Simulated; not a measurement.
The numbers below are computed, except where a source is named.
Rf2+, 102 electrons, occupied as [Rn] 5f14 7s2.

Level of theory: Dirac Kohn-Sham, LDA (Slater exchange, Perdew-Wang correlation), spin-unpolarised, spherical densities, finite nucleus; Fermi nuclear charge, rms radius 5.95 fm (estimated from 0.836 A^(1/3) + 0.57 fm) (a radial shooting solver on a logarithmic mesh with Libxc functionals).

Energy parts (hartree):
part                        energy
total                  -38693.6725
kinetic                 51307.3936
electron-nucleus      -103494.2437
Hartree                 14079.5642
exchange-correlation     -586.3867

Orbitals (lengths in bohr, moments of r in powers of bohr):
\begin{tabular}{lrrrr}
orbital & occ. & eigenvalue (hartree) & <r> & small-component weight \\ \hline
1s1/2 & 2 & -5770.695 & 0.01125 & 1.71e-01 \\
2s1/2 & 2 & -1132.752 & 0.04628 & 4.13e-02 \\
2p1/2 & 2 & -1099.667 & 0.03663 & 4.17e-02 \\
2p3/2 & 4 & -835.6609 & 0.04864 & 3.32e-02 \\
3s1/2 & 2 & -297.2025 & 0.1215 & 1.44e-02 \\
3p1/2 & 2 & -281.4457 & 0.1130 & 1.44e-02 \\
3p3/2 & 4 & -218.7111 & 0.1345 & 1.19e-02 \\
3d3/2 & 4 & -193.8630 & 0.1151 & 1.18e-02 \\
3d5/2 & 6 & -182.1990 & 0.1211 & 1.12e-02 \\
4s1/2 & 2 & -81.43017 & 0.2614 & 5.48e-03 \\
4p1/2 & 2 & -73.94802 & 0.2576 & 5.40e-03 \\
4p3/2 & 4 & -56.61217 & 0.2979 & 4.41e-03 \\
4d3/2 & 4 & -44.82163 & 0.2905 & 4.19e-03 \\
4d5/2 & 6 & -41.82126 & 0.3018 & 3.98e-03 \\
4f5/2 & 6 & -26.27272 & 0.2827 & 3.63e-03 \\
4f7/2 & 8 & -25.41992 & 0.2880 & 3.54e-03 \\
5s1/2 & 2 & -19.81922 & 0.5257 & 1.97e-03 \\
5p1/2 & 2 & -16.62976 & 0.5385 & 1.87e-03 \\
5p3/2 & 4 & -11.95507 & 0.6223 & 1.48e-03 \\
5d3/2 & 4 & -7.29163 & 0.6730 & 1.25e-03 \\
5d5/2 & 6 & -6.60945 & 0.7009 & 1.16e-03 \\
5f5/2 & 6 & -1.38813 & 0.9252 & 6.95e-04 \\
5f7/2 & 8 & -1.27770 & 0.9540 & 6.60e-04 \\
6s1/2 & 2 & -3.51748 & 1.142 & 4.94e-04 \\
6p1/2 & 2 & -2.51930 & 1.254 & 4.06e-04 \\
6p3/2 & 4 & -1.75219 & 1.516 & 2.76e-04 \\
7s1/2 & 2 & -0.75797 & 2.818 & 8.09e-05 \\
\end{tabular}

The highest occupied level is 7s1/2 at -20.625 eV. For comparison, the ionisation energy in NIST's Atomic Spectra Database is 23.84 eV (theoretical). In exact Kohn-Sham theory the highest level is minus the ionisation energy, but local and semilocal functionals leave it too shallow, through self-interaction and a potential that decays too fast; potentials with the right tail come closer.

The run behind this took 0.22 s of wall time on one thread (processor not recorded).
